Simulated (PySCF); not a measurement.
Intended: CH$_{4}$Mg, singlet, geometry from GFN2-xTB (such geometries of metal compounds can be far from the true shape), PBE/6-31+G* in PySCF.

Input for PySCF:
```python
from pyscf import gto, scf, dft

mol = gto.M(
    atom='''
Mg   -0.647465   -0.547369   -0.116275
H    -2.322689   -0.558492   -0.291095
C     1.027350    0.694180    0.168618
H     1.522486    0.603416    1.136401
H     0.596973    1.702785    0.128495
H     1.808708    0.655636   -0.590208
''',
    basis='6-31+g*',
    charge=0,
    spin=0,
    verbose=4,
)

mf = dft.RKS(mol)
mf.xc = 'pbe,'
mf.kernel()
```

What the program printed (banner, timings and long lists left out):

```
PySCF version 2.14.0

[INPUT] verbose = 4
[INPUT] num. atoms = 6
[INPUT] num. electrons = 22
[INPUT] charge = 0
[INPUT] spin (= nelec alpha-beta = 2S) = 0
[INPUT] symmetry False subgroup None
[INPUT] Mole.unit = angstrom
[INPUT] Symbol           X                Y                Z      unit          X                Y                Z       unit  Magmom
[INPUT]  1 Mg    -0.647465000000  -0.547369000000  -0.116275000000 AA   -1.223531525242  -1.034377499077  -0.219727905134 Bohr   0.0
[INPUT]  2 H     -2.322689000000  -0.558492000000  -0.291095000000 AA   -4.389246082540  -1.055396922761  -0.550089826230 Bohr   0.0
[INPUT]  3 C      1.027350000000   0.694180000000   0.168618000000 AA    1.941410134072   1.311810081151   0.318641839672 Bohr   0.0
[INPUT]  4 H      1.522486000000   0.603416000000   1.136401000000 AA    2.877081568485   1.140290979181   2.147486657682 Bohr   0.0
[INPUT]  5 H      0.596973000000   1.702785000000   0.128495000000 AA    1.128115473760   3.217797299018   0.242820358376 Bohr   0.0
[INPUT]  6 H      1.808708000000   0.655636000000  -0.590208000000 AA    3.417962759310   1.238972477405  -1.115331476527 Bohr   0.0

nuclear repulsion = 39.8184888668811
number of shells = 26
number of NR pGTOs = 102
number of NR cGTOs = 48
basis = 6-31+g*
ecp = {}

******** <class 'pyscf.dft.rks.RKS'> ********
method = RKS
initial guess = minao
damping factor = 0
level_shift factor = 0
DIIS = <class 'pyscf.scf.diis.CDIIS'>
diis_start_cycle = 1
diis_space = 8
diis_damp = 0
SCF conv_tol = 1e-09
SCF conv_tol_grad = None
SCF max_cycles = 50
direct_scf = True
direct_scf_tol = 1e-13
XC library pyscf.dft.libxc version 7.1.2
    S. Lehtola, C. Steigemann, M. J. T. Oliveira, and M. A. L. Marques,  SoftwareX 7, 1–5 (2018)
XC functionals = pbe,
    J. P. Perdew, K. Burke, and M. Ernzerhof,  Phys. Rev. Lett. 77, 3865 (1996)
    J. P. Perdew, K. Burke, and M. Ernzerhof,  Phys. Rev. Lett. 78, 1396 (1997)
radial grids:
    Treutler-Ahlrichs [JCP 102, 346 (1995); DOI:10.1063/1.469408] (M4) radial grids

becke partition: Becke, JCP 88, 2547 (1988); DOI:10.1063/1.454033
pruning grids: <function nwchem_prune>
grids dens level: 3
symmetrized grids: False
atomic radii adjust function: <function treutler_atomic_radii_adjust>
small_rho_cutoff = 0
Set gradient conv threshold to 3.16228e-05
Initial guess from minao.
tot grids = 71936
init E= -239.459858426252
  HOMO = -0.254270419053062  LUMO = -0.0581769847584557  gap/eV = 5.33597
cycle= 1 E= -239.519090388434  delta_E= -0.0592  |g|= 0.563  |ddm|= 1.96
  HOMO = -0.088387928774611  LUMO = -0.0285314629735529  gap/eV = 1.62878
cycle= 2 E= -239.000015977808  delta_E= 0.519  |g|= 1.21  |ddm|= 2.56
  HOMO = -0.170196533655105  LUMO = -0.048594190075022  gap/eV = 3.30897
cycle= 3 E= -239.607626589148  delta_E= -0.608  |g|= 0.163  |ddm|= 2.44
  HOMO = -0.179373127357127  LUMO = -0.052409742879922  gap/eV = 3.45485
cycle= 4 E= -239.621232324818  delta_E= -0.0136  |g|= 0.0603  |ddm|= 0.433
  HOMO = -0.172146338657632  LUMO = -0.0537737880855924  gap/eV = 3.22108
cycle= 5 E= -239.623552899152  delta_E= -0.00232  |g|= 0.00957  |ddm|= 0.113
  HOMO = -0.173201473972355  LUMO = -0.0530735428499471  gap/eV = 3.26885
cycle= 6 E= -239.623608131544  delta_E= -5.52e-05  |g|= 0.00232  |ddm|= 0.0331
  HOMO = -0.173426834034355  LUMO = -0.0532692789913973  gap/eV = 3.26965
cycle= 7 E= -239.623610346131  delta_E= -2.21e-06  |g|= 0.000235  |ddm|= 0.00429
  HOMO = -0.173406548248309  LUMO = -0.0532899318550415  gap/eV = 3.26854
cycle= 8 E= -239.623610372796  delta_E= -2.67e-08  |g|= 3.86e-05  |ddm|= 0.000895
  HOMO = -0.173403632430971  LUMO = -0.0532818862999287  gap/eV = 3.26868
cycle= 9 E= -239.6236103737  delta_E= -9.03e-10  |g|= 6.61e-06  |ddm|= 0.000133
  HOMO = -0.173406006828988  LUMO = -0.0532831959049771  gap/eV = 3.26871
Extra cycle  E= -239.623610373707  delta_E= -7.28e-12  |g|= 5.48e-06  |ddm|= 3.02e-05
converged SCF energy = -239.623610373707
```

Find the mistake and give the fix.

A comma was put behind the name, which keeps the exchange part alone. The run ends without an error, but with the wrong result: -239.62361 Eh against -240.34433 Eh for the correct input (452.3 kcal/mol). Signs: functional in use pbe, in place of pbe. Mend: 'pbe'.
```diff
 mf = dft.RKS(mol)
-mf.xc = 'pbe,'
+mf.xc = 'pbe'
 mf.kernel()
```
